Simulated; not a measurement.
Program: an electronic-structure code.

Input:

```yaml
crystal:
  periodic: [false, false, false]
  atoms:
    - { symbol: Ge, position_ang: [0.000334, 6.0e-06, 0.005862] }
    - { symbol: C, position_ang: [7.0e-05, 0.0, 1.960829] }
    - { symbol: H, position_ang: [-1.007754, -0.101773, 2.342865] }
    - { symbol: H, position_ang: [0.592043, -0.821871, 2.343078] }
    - { symbol: H, position_ang: [0.415766, 0.923644, 2.343054] }
    - { symbol: H, position_ang: [1.429384, 0.141388, -0.530778] }
    - { symbol: H, position_ang: [-0.836581, 1.166832, -0.531015] }
    - { symbol: H, position_ang: [-0.591663, -1.308227, -0.530995] }
basis:
  gaussian: { orbitals: def2-mTZVP }
hamiltonian:
  xc: { name: BHLYP }
  dispersion: d4
md:
  timestep: 1000.0
  n_steps: 25
  ensemble: nvt_nose_hoover
  temperature: 700.0
  initial_velocities: maxwell_boltzmann
  seed: 853668
  nose_hoover: { tau: 100.0, chain_length: 3 }
```

Command:

```bash
$ dft run input.yaml --threads 1 --pin off --max-ram 2048MiB --backend cpu --events-out ev --progress --plain --runs-dir out
```

Q: What happens when this is run, and what is wrong with the input?

A: The time step is many times too long. The program accepted the input, but its numbers aren't properties of this system. The calculation hadn't finished when its time ran out.

```
md step     0: t =     0.00 fs  T =   700.0 K  F+E_penalty+E_count = -57651.91565842 eV  E_kin = 0.542892 eV  conserved = -57651.37276642 eV  (23 SCF iters)
[... lines left out ...]
Error: SIGTERM received: run cancelled behind 454 evaluations of the mean field
```

The BHLYP-D4/def2-mTZVP dynamics run behind this (8 atoms in its input) was stopped at its time limit after 90 s of wall time on one thread of Arm Neoverse V2, with a peak memory of 0.16 GiB. The host was shared, and the program was a development build.
